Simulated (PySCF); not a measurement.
Job file and geometry (Å, from GFN2-xTB) of an NMR shielding run on SMILES C[SiH2]C#[C][GeH2][F], C3H7FGeSi, PySCF, GIAO PBE0/pcSseg-1 NMR shielding, non-relativistic, gas phase; density fitting, a coarse starting grid and PySCF grid level 2 are the driver's defaults:

```
$ OMP_NUM_THREADS=1 python probes_run.py task.json out

{"job": {"kind": "nmr", "xc": "PBE0", "basis": "pcSseg-1"}, "charge": 0, "multiplicity": 1}
C     -2.310683     0.126003    -1.317627
Si    -1.764679    -0.308387     0.445548
C      0.085040    -0.145087     0.554177
C      1.289143    -0.043347     0.638590
Ge     3.175350     0.120589     0.754511
F      3.713242     0.613586    -0.831639
H     -2.033906     1.144023    -1.578503
H     -1.854954    -0.536647    -2.048549
H     -3.389248     0.039840    -1.420146
H     -2.340914     0.624737     1.421795
H     -2.097078    -1.700197     0.774436
H      3.635892     1.248094     1.629636
H      3.888408    -1.182719     0.960042
```

**Question.** What does the program print?

**Answer.** 
```
coarse grid: 51976 points
cycle   1  E = -2583.8283633165  dE = -3.111e-01  |g| = 1.130e+00  |ddm| = 3.680e+00
cycle   2  E = -2583.6489324540  dE =  1.794e-01  |g| = 1.535e+00  |ddm| = 1.652e+00
cycle   3  E = -2583.9642231620  dE = -3.153e-01  |g| = 2.529e-01  |ddm| = 1.083e+00
cycle   4  E = -2583.9731109390  dE = -8.888e-03  |g| = 9.669e-02  |ddm| = 2.064e-01
cycle   5  E = -2583.9743819958  dE = -1.271e-03  |g| = 5.643e-02  |ddm| = 9.242e-02
cycle   6  E = -2583.9751370569  dE = -7.551e-04  |g| = 4.116e-03  |ddm| = 3.834e-02
cycle   7  E = -2583.9751410434  dE = -3.987e-06  |g| = 1.007e-03  |ddm| = 4.951e-03
final grid: 107800 points
cycle   8  E = -2583.9751911651  dE =  4.796e-08  |g| = 1.230e-03  |ddm| = 2.763e-03
cycle   9  E = -2583.9751907532  dE =  4.118e-07  |g| = 1.832e-03  |ddm| = 2.814e-03
cycle  10  E = -2583.9751915175  dE = -7.643e-07  |g| = 4.125e-04  |ddm| = 1.573e-03
cycle  11  E = -2583.9751915593  dE = -4.180e-08  |g| = 8.018e-05  |ddm| = 3.348e-04
cycle  12  E = -2583.9751915607  dE = -1.361e-09  |g| = 1.215e-05  |ddm| = 5.983e-05
cycle  13  E = -2583.9751915607  dE = -2.092e-11  |g| = 2.085e-06  |ddm| = 1.093e-05
converged SCF energy = -2583.9751915607

GIAO shielding tensors (ppm)
atom      isotropic    diamagn.    paramagn.     s11        s22        s33       span
  0 C      192.327     253.547     -61.220    188.190    191.460    197.332      9.142
  1 Si     417.513     882.219    -464.705    392.749    406.922    452.868     60.118
  2 C       66.487     262.576    -196.089    -31.650    -29.690    260.801    292.450
  3 C       73.873     275.802    -201.929    -25.311    -17.658    264.588    289.899
  4 Ge    1378.086    2752.504   -1374.418   1263.106   1334.257   1536.894    273.789
  5 F      412.957     475.576     -62.620    388.455    388.480    461.935     73.479
  6 H       31.175      31.686      -0.511     26.774     28.888     37.862     11.088
  7 H       31.174      31.694      -0.520     26.769     28.893     37.859     11.090
  8 H       31.576      27.847       3.729     27.088     27.973     39.667     12.579
  9 H       27.220      29.224      -2.004     23.587     25.825     32.247      8.660
 10 H       27.219      29.225      -2.006     23.584     25.827     32.246      8.663
 11 H       26.244      26.799      -0.555     19.824     21.392     37.516     17.691
 12 H       26.243      26.797      -0.553     19.824     21.391     37.514     17.690
```

Relativistic effects, spin–orbit coupling among them, are left out; they matter for Ge and for the light atoms bonded to it.

Size and cost of the density-fitted run: 168 basis functions, 43 s wall time on 1 thread of an Arm Neoverse N1, shared host; peak memory 0.72 GiB.
